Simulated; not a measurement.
Compare A (`COCBC=N`) with its isomer B (`CB[C@@H]1O[C@@H]1N`).

Isolated molecules relaxed with PBE0-D4/def2-TZVP; ΔE leaves out vibrations. CBS: MP2 limit from def2 TZ/QZ plus the TZ coupled-cluster correction, frozen cores. DFT in def2-TZVPP. B3LYP here is the variant with VWN-RPA as its local correlation; programs differ in this. Each species was taken in one conformer, which may not be the lowest. Close contacts that the SMILES don't draw, and that count in the energies: N···B 1.74 Å in `CB[C@@H]1O[C@@H]1N`.

Task: Which is lower in electronic energy at CCSD(T)/CBS, and by how much? (An estimate is asked.)

Result: Computed: B, by 10.2 kcal/mol.

Task: Give E(B) − E(A) in kcal/mol with PBE-D4, B3LYP-D4, B3LYP, ωB97M-V, CCSD(T)/def2-TZVPP, HF/def2-TZVPP, PBE0-D4. (An estimate is asked.)

Result: Computed: PBE-D4 -14.8, B3LYP-D4 -5.1, B3LYP -3.4, ωB97M-V -11.7, CCSD(T)/def2-TZVPP -10.0, HF/def2-TZVPP 5.4, PBE0-D4 -15.4. The order is the other way round with HF/def2-TZVPP.

Largest T1 diagnostic: 0.011.

From PBE to PBE0 (25 % exact exchange), in def2-TZVPP and without D4, E(B) − E(A) moves by −0.8 kcal/mol. In def2-TZVPP, CCSD(T) changes the Hartree–Fock value by −15.4 kcal/mol (the triples alone add −1.7 kcal/mol) and MP2 changes it by −20.4 kcal/mol.

Wall-clock times of runs on species here (14 atoms): PBE-D4/def2-TZVPP single point (2 runs), 2.1 to 3.4 s each; CCSD(T)/def2-TZVPP single point (2 runs), 6.2 to 17 min each. They ran on 4 threads of Arm Neoverse V2 or Intel Xeon Platinum 8581C. The hosts were shared with other jobs. The program was a development build.
